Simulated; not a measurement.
`B/C=C(\F)[SiH3]` + `C#CN` → `BC#CN` + `C=C(F)[SiH3]`  (formal exchange of groups at a B–C bond)

Program: an electronic-structure code. Geometries: PBE0-D4/def2-TZVP. ΔE: electronic, gas phase. CCSD(T)/CBS adds triple-zeta CCSD(T) − MP2 to the extrapolated MP2 energy (def2 sets, frozen cores). This one scheme is used for every species. DFT in def2-TZVPP. B3LYP here is the variant with VWN-RPA as its local correlation; programs differ in this. One conformer a species, not always the lowest.

`B/C=C(\F)[SiH3]`:

Z-matrix (Å, degrees):
```
Si
C 1 1.889
H 1 1.484 2 108.9
H 1 1.484 2 108.9 3 -119.2
H 1 1.482 2 107.8 3 120.4
C 2 1.341 1 127.1 3 -120.4
F 2 1.342 1 112.6 3 59.6
B 6 1.534 2 124.8 1 -180.0
H 6 1.087 2 114.0 1 0.0
H 8 1.196 6 119.7 2 180.0
H 8 1.193 6 120.7 2 -0.0
```

`C#CN`:

Cartesian coordinates in Å:
```
C -0.538 1.087 0.786
C -0.035 0.185 0.172
N 0.581 -0.820 -0.474
H -0.987 1.884 1.326
H 0.135 -1.720 -0.385
H 0.843 -0.616 -1.426
```

`BC#CN`:

```xyz
8

B     1.588    0.189   -1.202
C     0.422    0.050   -0.320
C    -0.550   -0.065    0.416
N    -1.588   -0.189    1.201
H     2.263   -0.766   -1.458
H     1.866    1.256   -1.666
H    -1.836   -1.078    1.600
H    -2.166    0.602    1.428
```

`C=C(F)[SiH3]`:

Z-matrix (Å, degrees):
```
Si
C 1 1.877
H 1 1.485 2 109.8
H 1 1.485 2 109.8 3 119.7
H 1 1.483 2 107.6 3 -120.1
F 2 1.354 1 114.2 3 -59.8
C 2 1.323 1 126.7 3 120.2
H 7 1.084 2 121.6 1 180.0
H 7 1.082 2 119.7 1 -0.0
```

Q: Is it downhill or uphill in electronic energy at CCSD(T)/CBS, and by how much? (Best estimate.)

A: The calculation gave: Downhill: ΔE = -13.6 kcal/mol.

Q: What do these levels give: B3LYP-D4, ωB97M-V, PBE0, MP2/def2-TZVPP, MP2/def2-QZVPP, HF/CBS(def2)? (Estimate.)

A: Computed: B3LYP-D4 -16.9, ωB97M-V -14.9, PBE0 -17.0, MP2/def2-TZVPP -12.8, MP2/def2-QZVPP -12.8, HF/CBS(def2) -14.3 kcal/mol.

Largest T1 diagnostic among the species: 0.015.

In def2-TZVPP, CCSD(T) changes the Hartree–Fock value by +0.8 kcal/mol (the triples alone add −0.1 kcal/mol) and MP2 changes it by +1.6 kcal/mol. From PBE to PBE0 (25 % exact exchange), in def2-TZVPP and without D4, ΔE moves by +1.3 kcal/mol.

Wall times of runs on species here (6 to 11 atoms): PBE0-D4/def2-TZVPP single point (4 runs), 0.6 to 3.3 s each on 2 to 4 threads; B97M-V/def2-TZVPP single point (3 runs), 1.4 to 7.5 s each on 2 threads; wB97M-V/def2-TZVPP single point (4 runs), 1.9 to 11 s each on 2 to 4 threads; PBE0-D4/def2-TZVP relaxation (4 runs), 4.1 to 22 s each on 2 to 4 threads; CCSD(T)/def2-TZVPP single point (4 runs), 3.3 to 92 s each on 2 to 4 threads; CCSD(T)/def2-QZVPP single point, 2.9 min on 2 threads. They ran on Arm Neoverse V2 or Intel Xeon Platinum 8259CL (where recorded). Some hosts were shared with other jobs. The program was a development build.
